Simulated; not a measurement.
Values are calculated unless marked as measured or tabulated.
All-electron atom: the rhenium ion Re8+ in [Kr] 4d10 4f14 5s2 5p5 (the NIST ground configuration). Code: a radial shooting solver on a logarithmic mesh with Libxc functionals. Model: non-relativistic Kohn-Sham, LDA (Slater exchange, Perdew-Wang correlation), spin-unpolarised, spherical densities, point nucleus; relativity is left out, which matters for an element this heavy.

Normalised radial functions P(r) = r R(r), r in bohr:

| r | 4p | 4d |
|---|---|---|
| 0.001384 | 0.0039 | 0.0000 |
| 0.001845 | 0.0068 | 0.0001 |
| 0.002481 | 0.0121 | 0.0001 |
| 0.003309 | 0.0208 | 0.0003 |
| 0.004449 | 0.0361 | 0.0008 |
| 0.005934 | 0.0606 | 0.0018 |
| 0.007978 | 0.1013 | 0.0041 |
| 0.01064 | 0.1626 | 0.0092 |
| 0.01419 | 0.2519 | 0.0200 |
| 0.01908 | 0.3749 | 0.0431 |
| 0.02545 | 0.5139 | 0.0876 |
| 0.03421 | 0.6370 | 0.1724 |
| 0.04563 | 0.6611 | 0.3112 |
| 0.06086 | 0.4891 | 0.5132 |
| 0.08183 | 0.0425 | 0.7536 |
| 0.1091 | -0.5532 | 0.9112 |
| 0.1467 | -0.9619 | 0.8032 |
| 0.1957 | -0.7124 | 0.2818 |
| 0.261 | 0.2449 | -0.5668 |
| 0.3509 | 1.3265 | -1.3512 |
| 0.4681 | 1.6682 | -1.5700 |
| 0.6293 | 1.1965 | -1.1945 |
| 0.8394 | 0.5360 | -0.6250 |
| 1.128 | 0.1373 | -0.2082 |
| 1.505 | 0.0193 | -0.0426 |
| 2.007 | 0.0012 | -0.0045 |
| 2.699 | 0.0000 | -0.0002 |
| 3.6 | 0.0000 | 0.0000 |
| 4.84 | 0.0000 | 0.0000 |
| 6.455 | 0.0000 | 0.0000 |

4p: eigenvalue -534.35 eV, 2 radial nodes at r = 0.0836, 0.245 bohr, <r> = 0.488 bohr, 90 % of the charge inside 0.707 bohr. 4d: eigenvalue -377.05 eV, 1 radial node at r = 0.217 bohr, <r> = 0.502 bohr, 90 % of the charge inside 0.750 bohr.

Timing: the run behind this took 0.1 s on one thread (processor not recorded).
